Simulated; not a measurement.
AlMe3 (C3H9Al). The state is a singlet with charge 0. Geometry PBE-D4/def2-SVP.

```xyz
13

Al   -0.009    0.003    0.001
C    -0.066    0.656   -1.860
H    -0.391   -0.108   -2.595
H     0.936    1.021   -2.179
H    -0.748    1.530   -1.957
C     0.477    1.233    1.466
H     1.409    0.893    1.971
H    -0.305    1.244    2.256
H     0.641    2.280    1.138
C    -0.421   -1.887    0.396
H    -0.388   -2.139    1.475
H     0.293   -2.562   -0.127
H    -1.428   -2.164    0.015
```

HSE06 is defined as in plane-wave codes, on full-range PBE exchange.

**Question.** Estimate the orbital energies around the gap (eV) with HF/STO-3G, PBE-D4/def2-TZVPD, B97M-V/def2-TZVP, r2SCANh-D4/def2-TZVP, HSE06-D4/def2-TZVP.

**Answer.** 
```csv
orbital,HF/STO-3G,PBE-D4/def2-TZVPD,B97M-V/def2-TZVP,r2SCANh-D4/def2-TZVP,HSE06-D4/def2-TZVP
HOMO−5,-12.88,-9.12,-9.53,-10.00,-10.16
HOMO−4,-12.88,-9.12,-9.53,-10.00,-10.16
HOMO−3,-12.83,-9.00,-9.39,-9.86,-10.05
HOMO−2,-12.53,-8.87,-9.17,-9.66,-9.90
HOMO−1,-8.67,-6.30,-6.61,-7.02,-7.15
HOMO,-8.67,-6.30,-6.61,-7.02,-7.15
LUMO,8.91,-1.20,-1.00,-0.57,-0.77
LUMO+1,11.72,-0.87,-0.37,0.32,-0.08
LUMO+2,16.98,0.30,1.09,1.86,1.30
LUMO+3,16.98,0.30,1.09,1.86,1.30
LUMO+4,19.43,1.03,2.11,2.81,2.33
LUMO+5,19.44,1.35,2.49,3.19,2.72
```

Timing: 5 timed runs behind this (inputs of 13 atoms) needed 0.1 to 6.5 s of wall time each (median 2.1 s), on 4 threads of Arm Neoverse V1. Of these: PBE-D4/def2-TZVPD single point, 2 s; r2SCANh-D4/def2-TZVP single point, 3.4 s; B97M-V/def2-TZVP single point, 6.5 s. Each time covers all that its run computed. The hosts were shared with other jobs. The program was a development build.
